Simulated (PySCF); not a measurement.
Al2Br2H4, neutral, multiplicity 1. Atoms are numbered in the order given.

```xyz
8

Al     1.7252     0.0000     0.0143
Al    -1.7252     0.0000     0.0143
Br     0.0000     1.7953    -0.0066
H      2.4367     0.0000    -1.3873
H      2.4012     0.0000     1.4333
Br     0.0000    -1.7953    -0.0066
H     -2.4367     0.0000    -1.3873
H     -2.4012     0.0000     1.4333
```

Geometry: B3LYP-D3(BJ)/def2-SVP. The isomer is the one that the SMILES or the coordinates give; other isomers of the formula were not compared.

Level of theory: PBE/def2-TZVP in PySCF.

Isolated molecule, no solvent.

Question: Estimate the frontier levels, gap, dipole moment and polarisability. (An estimate is asked for; the answer gives what the named calculation found.)

Answer: 
```yaml
highest_occupied_level: -7.01 eV
lowest_empty_level: -1.82 eV
orbital_gap: 5.19 eV
dipole_moment: 0.01 D
quadrupole, principal values (traceless, Buckingham form, about the centre of nuclear charge): -6.19, 0.07, 6.12 D·Å
mean_static_polarisability: 96.6 bohr³ (14.31 Å³)
polarisability_principal_values: 80.2, 100.0, 109.6 bohr³
```
